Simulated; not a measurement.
`[SiH3][GeH2][GeH2][SiH2][GeH3]` + `C#CO` → `C#C[O][GeH2][SiH3]` + `[GeH3][SiH2][GeH3]`  (cleavage of the Ge–Ge bond)

Program: an electronic-structure code. Geometries: PBE0-D4/def2-TZVP. ΔE: electronic, gas phase. CCSD(T)/CBS adds triple-zeta CCSD(T) − MP2 to the extrapolated MP2 energy (def2 sets, frozen cores). This one scheme is used for every species. Functionals use def2-TZVPP. B3LYP here is the variant with VWN-RPA as its local correlation; programs differ in this. HSE06 is defined as in plane-wave codes. For Ge outer-core shells are correlated without core-valence functions, which leaves a few kJ/mol of doubt a bond. Scalar relativity is left out up to krypton. Each species was taken in one conformer, which may not be the lowest.

| level | ΔE (kJ/mol) | difference from CCSD(T)/CBS |
| --- | --- | --- |
| LDA (SPW92) | 13.7 | 3.2 |
| PBE-D4 | 14.6 | 4.1 |
| BLYP-D4 | 2.1 | -8.4 |
| B97M-V | -8.1 | -18.6 |
| PBE0-D4 | 16.1 | 5.6 |
| B3LYP-D4 | 4.4 | -6.1 |
| r2SCANh-D4 | 6.9 | -3.6 |
| r2SCAN0-D4 | 9.4 | -1.1 |
| HSE06-D4 | 16.5 | 6.0 |
| BHLYP-D4 | 4.4 | -6.1 |
| CAM-B3LYP-D4 | -1.1 | -11.6 |
| ωB97X-V | 1.2 | -9.3 |
| ωB97M-V | 5.5 | -5.0 |
| B2PLYP | -2.1 | -12.6 |
| PBE-QIDH | 9.2 | -1.3 |
| BLYP | -7.0 | -17.5 |
| r2SCAN | 2.9 | -7.6 |
| B3LYP | -4.5 | -15.0 |
| r2SCANh | 4.6 | -5.9 |
| r2SCAN0 | 6.8 | -3.7 |
| HSE06 | 10.7 | 0.2 |
| BHLYP | -6.6 | -17.1 |
| CAM-B3LYP | -7.7 | -18.2 |
| LC-ωPBE | 3.5 | -7.0 |
| RPA@PBE/def2-TZVPP | 2.0 | -8.5 |
| HF/def2-SVP | -12.0 | -22.5 |
| MP2/def2-SVP | 5.2 | -5.3 |
| CCSD/def2-SVP | 4.5 | -6.0 |
| CCSD(T)/def2-SVP | 4.9 | -5.6 |
| HF/def2-TZVPP | -17.1 | -27.6 |
| MP2/def2-TZVPP | 7.8 | -2.7 |
| SCS-MP2/def2-TZVPP | -0.8 | -11.3 |
| CCSD/def2-TZVPP | 5.8 | -4.7 |
| CCSD(T)/def2-TZVPP | 7.0 | -3.5 |
| HF/def2-QZVPP | -19.8 | -30.3 |
| MP2/def2-QZVPP | 8.9 | -1.6 |
| SCS-MP2/def2-QZVPP | -0.4 | -10.9 |
| HF/CBS(def2) | -20.1 | -30.6 |
| MP2/CBS(def2) | 11.3 | 0.8 |
| CCSD/CBS(def2) | 9.3 | -1.2 |
| CCSD(T)/CBS | 10.5 | 0 |

Largest T1 diagnostic among the species: 0.013.

From r2SCAN to r2SCAN0 (25 % exact exchange), in def2-TZVPP and without D4, ΔE moves by +3.9 kJ/mol. The D4 term adds +8.9 kJ/mol with B3LYP and +5.7 kJ/mol with PBE0; it sums over pairs of atoms, weighted by their polarisabilities, and B3LYP, whose exchange is more repulsive, gets the larger term. At CCSD(T), def2-SVP lies −5.6 kJ/mol from the extrapolated value and def2-TZVPP −3.5 kJ/mol.

CCSD(T)/CBS has its own doubt, a few kJ/mol and more with outer-core shells, so smaller differences from it don't rank the levels.

Wall times of runs on species here (5 to 17 atoms): BLYP-D4/def2-TZVPP single point (4 runs), 0.4 to 3.4 s each on 3 to 4 threads, plus one NVIDIA H100 GPU for one of the runs; CAM-B3LYP-D4/def2-TZVPP single point (4 runs), 0.55 to 6.5 s each on 3 to 4 threads, plus one NVIDIA H100 GPU for one of the runs; wB97X-V/def2-TZVPP single point (4 runs), 1.1 to 12 s each on 3 to 4 threads, plus one NVIDIA H100 GPU for one of the runs; PBE0-D4/def2-TZVP vibrational analysis (3 runs), 10 s to 4 min each on 4 threads. They ran on various Arm Neoverse and Intel Xeon processors (where recorded). Some hosts and some GPUs were shared, and the program was a development build.
